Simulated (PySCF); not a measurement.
**Nuclear quadrupole coupling in MoO2(OMe)2**

Compound: MoO2(OMe)2, C2H6MoO4 (singlet state).
Structure used (PBE0-D3(BJ)/def2-SVP), in Å, numbered top down from 1:
```
atom  x, y, z in Å
Mo1    0.4910   -0.0105    0.4052
O2     0.5497    0.0549    2.0821
O3     2.0804   -0.0831   -0.1278
O4    -0.3364    1.5023   -0.2629
C5    -0.2623    2.8976   -0.2138
H6    -0.3312    3.2595    0.8257
H7    -1.1014    3.3183   -0.7897
H8     0.6826    3.2548   -0.6566
O9    -0.4329   -1.5090   -0.1541
C10   -0.3398   -2.9002   -0.2489
H11    0.6052   -3.2009   -0.7320
H12   -1.1802   -3.2724   -0.8554
H13   -0.3942   -3.3634    0.7503
```

Field gradients from the PBE0/pcSseg-1 (def2-TZVP on Mo) density (PySCF, non-relativistic but for the core potentials past Kr), principal values in atomic units, ordered |Vxx| ≤ |Vyy| ≤ |Vzz|:

```json
{"atom": "O2", "Vxx": "-0.0366", "Vyy": "-0.3730", "Vzz": "0.4096"}
{"atom": "O3", "Vxx": "-0.0415", "Vyy": "-0.4045", "Vzz": "0.4459"}
{"atom": "O4", "Vxx": "-0.4867", "Vyy": "-1.0631", "Vzz": "1.5497"}
{"atom": "O9", "Vxx": "-0.4953", "Vyy": "-1.0570", "Vzz": "1.5524"}
```

Task: Find the asymmetry η = (Vxx − Vyy)/Vzz and the couplings χ = eQV/h (234.96 MHz × Q in barn × V in au), with Q(17O) = −0.0256 b.

Result: 
```
atom                environment  nucleus     η  χzz (MHz)  χxx (MHz)  χyy (MHz)
  O2        oxygen bonded to Mo      17O  0.82     -2.464      0.220      2.244
  O3        oxygen bonded to Mo      17O  0.81     -2.682      0.249      2.433
  O4  oxygen bonded to C and Mo      17O  0.37      -9.32       2.93       6.39
  O9  oxygen bonded to C and Mo      17O  0.36      -9.34       2.98       6.36
```

Task: What is Vzz at O9 in SI units (1 au = 9.71736 × 10²¹ V/m²)?

Result: 1.5524 au = 15.085 × 10²¹ V/m².

Task: What couplings would deuterons (Q(2H) = 0.00286 b) have in place of the hydrogens, at this geometry?

Result: 
```json
{"atom": "H6", "bonded to": "C5", "bond length (Å)": "1.103", "Vzz (au)": "0.2772", "η": "0.09", "χzz (kHz)": "186"}
{"atom": "H7", "bonded to": "C5", "bond length (Å)": "1.101", "Vzz (au)": "0.2819", "η": "0.08", "χzz (kHz)": "189"}
{"atom": "H8", "bonded to": "C5", "bond length (Å)": "1.103", "Vzz (au)": "0.2773", "η": "0.09", "χzz (kHz)": "186"}
{"atom": "H11", "bonded to": "C10", "bond length (Å)": "1.103", "Vzz (au)": "0.2768", "η": "0.09", "χzz (kHz)": "186"}
{"atom": "H12", "bonded to": "C10", "bond length (Å)": "1.101", "Vzz (au)": "0.2819", "η": "0.08", "χzz (kHz)": "189"}
{"atom": "H13", "bonded to": "C10", "bond length (Å)": "1.103", "Vzz (au)": "0.2781", "η": "0.08", "χzz (kHz)": "187"}
```

Geometry: PBE0-D3(BJ)/def2-SVP; no solvent, vibrations or thermal averaging. Atoms past krypton carry effective core potentials; spin–orbit coupling is left out. These gradients aren't converged with respect to the basis.

The PBE0/pcSseg-1 Mo:def2-TZVP NMR shielding run behind this (13 atoms in its input) took 28 s of wall time on one thread of Arm Neoverse V2, with a peak memory of 1 GiB. The host was shared with other jobs, which can slow a run.
